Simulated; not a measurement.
Be, 4 electrons, occupied as [He] 2s2 (the NIST ground configuration). Method: scalar-relativistic Kohn-Sham, r2SCAN, spin-polarised, spherical densities, finite nucleus; meta-GGA in the generalised Kohn-Sham scheme; Fermi nuclear charge, rms radius 2.519 fm; computed with a radial shooting solver on a logarithmic mesh with Libxc functionals.

Normalised radial functions P(r) = r R(r), r in bohr:

r            1s       2s
0.02105  0.2845   0.0552
0.02354  0.3151   0.0611
0.02612  0.3460   0.0671
0.02899  0.3796   0.0736
0.03216  0.4159   0.0806
0.03569  0.4550   0.0881
0.0396   0.4970   0.0962
0.04394  0.5421   0.1049
0.04875  0.5901   0.1141
0.0541   0.6410   0.1239
0.06003  0.6947   0.1341
0.06714  0.7554   0.1456
0.0745   0.8142   0.1567
0.08266  0.8748   0.1681
0.09172  0.9366   0.1795
0.1018   0.9990   0.1909
0.1129   1.0611   0.2020
0.1253   1.1218   0.2126
0.139    1.1800   0.2222
0.1543   1.2342   0.2306
0.1712   1.2830   0.2374
0.19     1.3246   0.2419
0.2125   1.3595   0.2438
0.2358   1.3808   0.2422
0.2616   1.3898   0.2366
0.2903   1.3850   0.2266
0.3221   1.3652   0.2115
0.3574   1.3296   0.1907
0.3965   1.2780   0.1640
0.44     1.2107   0.1308
0.4882   1.1287   0.0912
0.5417   1.0340   0.0452
0.6059   0.9207  -0.0107
0.6724   0.8084  -0.0677
0.746    0.6932  -0.1293
0.8278   0.5790  -0.1964
0.9185   0.4699  -0.2667
1.019    0.3697  -0.3377
1.131    0.2810  -0.4069
1.255    0.2054  -0.4716
1.392    0.1456  -0.5285
1.545    0.1004  -0.5757
1.714    0.0657  -0.6104
1.918    0.0391  -0.6313
2.128    0.0227  -0.6340
2.361    0.0123  -0.6201
2.62     0.0062  -0.5901
2.907    0.0029  -0.5458
3.225    0.0013  -0.4898
3.579    0.0005  -0.4257
3.971    0.0002  -0.3573
4.406    0.0001  -0.2889
4.889    0.0000  -0.2243
5.469    0.0000  -0.1625
6.068    0.0000  -0.1147
6.733    0.0000  -0.0768
7.471    0.0000  -0.0487
8.29     0.0000  -0.0291
9.198    0.0000  -0.0163

1s: eigenvalue -108.64 eV, 0 radial nodes, <r> = 0.418 bohr, 90 % of the charge inside 0.753 bohr. 2s: eigenvalue -5.747 eV, 1 radial node at r = 0.594 bohr, <r> = 2.62 bohr, 90 % of the charge inside 4.15 bohr.

The calculation behind this took 0.12 s of wall time on one thread (processor not recorded).
